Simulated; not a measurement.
A nudged elastic band was laid between two geometries of C2H6Al2 (10 atoms, charge 0, multiplicity 1).

Level of theory: RKS r2SCANh-D4/def2-SVP.

| Quantity | Value |
| --- | --- |
| movable images | 7 |
| climbing image | yes |
| spring | 5.0 eV/Å² |
| optimiser | quadratic models (default) |
| start path | through a guess of the saddle point |
| force threshold | 0.05 eV/Å |
| iteration limit | 60 |
| end points | relaxed |

Image 0:

```xyz
10
Properties=species:S:1:pos:R:3
Al -1.118 2.093 0.075
C -0.181 0.465 -0.464
C 0.180 -0.464 0.463
Al 1.118 -2.093 -0.074
H -1.422 2.248 1.626
H -1.559 3.206 -0.970
H 0.082 0.249 -1.513
H -0.082 -0.249 1.512
H 1.422 -2.251 -1.625
H 1.559 -3.205 0.972
```

Image 8:

```xyz
10
Properties=species:S:1:pos:R:3
Al -0.833 1.674 -0.375
C -0.002 -0.024 0.099
C -0.022 -0.339 1.420
Al 0.855 -1.330 -1.066
H -1.460 2.542 0.804
H -0.893 2.190 -1.876
H 0.412 -1.268 1.827
H -0.474 0.308 2.190
H 0.964 -1.113 -2.636
H 1.453 -2.641 -0.388
```

What changes between the two ends?

Bonds broken: C2–H7, C3–Al4. Bonds formed: C2–Al4, C3–H7.

What energy profile does the band end with?

The forces met the threshold. The highest image is number 3 of 0 to 8, 207.9 kJ/mol above the first end and 215.3 kJ/mol above the last; the last end lies 7.4 kJ/mol below the first. The profile has 2 maxima (images 3, 7) with wells between them (image 6): this band takes more than one step, which may be the mechanism or a detour left from its start path. Neighbouring images differ by up to 2.0 eV, so the band resolves the path poorly. A vibrational analysis at the climbing image gives one clearly imaginary mode, 493i cm⁻¹: a first-order saddle point. The orbitals stay closed-shell, which can raise the energy where a bond breaks towards radicals; this wasn't checked here.

```json
{"image": "0", "path coordinate (Å)": "0.00", "energy (kJ/mol)": "0.0", "C2–H7 (Å)": "1.10", "C3–Al4 (Å)": "1.95", "C2–Al4 (Å)": "2.90"}
{"image": "1", "path coordinate (Å)": "1.89", "energy (kJ/mol)": "20.2", "C2–H7 (Å)": "1.11", "C3–Al4 (Å)": "1.93", "C2–Al4 (Å)": "2.65"}
{"image": "2", "path coordinate (Å)": "3.79", "energy (kJ/mol)": "70.6", "C2–H7 (Å)": "1.13", "C3–Al4 (Å)": "1.93", "C2–Al4 (Å)": "2.37"}
{"image": "3", "path coordinate (Å)": "5.68", "energy (kJ/mol)": "207.9", "C2–H7 (Å)": "1.37", "C3–Al4 (Å)": "1.99", "C2–Al4 (Å)": "2.17"}
{"image": "4", "path coordinate (Å)": "7.89", "energy (kJ/mol)": "14.6", "C2–H7 (Å)": "2.17", "C3–Al4 (Å)": "2.53", "C2–Al4 (Å)": "1.95"}
{"image": "5", "path coordinate (Å)": "10.09", "energy (kJ/mol)": "0.3", "C2–H7 (Å)": "2.16", "C3–Al4 (Å)": "2.78", "C2–Al4 (Å)": "1.95"}
{"image": "6", "path coordinate (Å)": "12.29", "energy (kJ/mol)": "-3.3", "C2–H7 (Å)": "2.17", "C3–Al4 (Å)": "2.85", "C2–Al4 (Å)": "1.95"}
{"image": "7", "path coordinate (Å)": "14.50", "energy (kJ/mol)": "0.5", "C2–H7 (Å)": "2.17", "C3–Al4 (Å)": "2.93", "C2–Al4 (Å)": "1.95"}
{"image": "8", "path coordinate (Å)": "16.70", "energy (kJ/mol)": "-7.4", "C2–H7 (Å)": "2.17", "C3–Al4 (Å)": "2.82", "C2–Al4 (Å)": "1.95"}
```

What is the geometry of the highest image?


```xyz
10
Properties=species:S:1:pos:R:3
Al -1.388 1.325 -0.158
C 0.180 0.512 0.497
C 1.302 -0.225 0.819
Al 0.293 -1.477 -0.355
H -2.706 0.905 0.603
H -1.216 2.291 -1.395
H 1.406 0.588 -0.113
H 2.022 0.096 1.590
H 0.772 -1.514 -1.864
H -0.664 -2.501 0.377
```

Run time: 18 min on 2 threads of Arm Neoverse V1, on a shared host, peak memory 0.22 GiB.
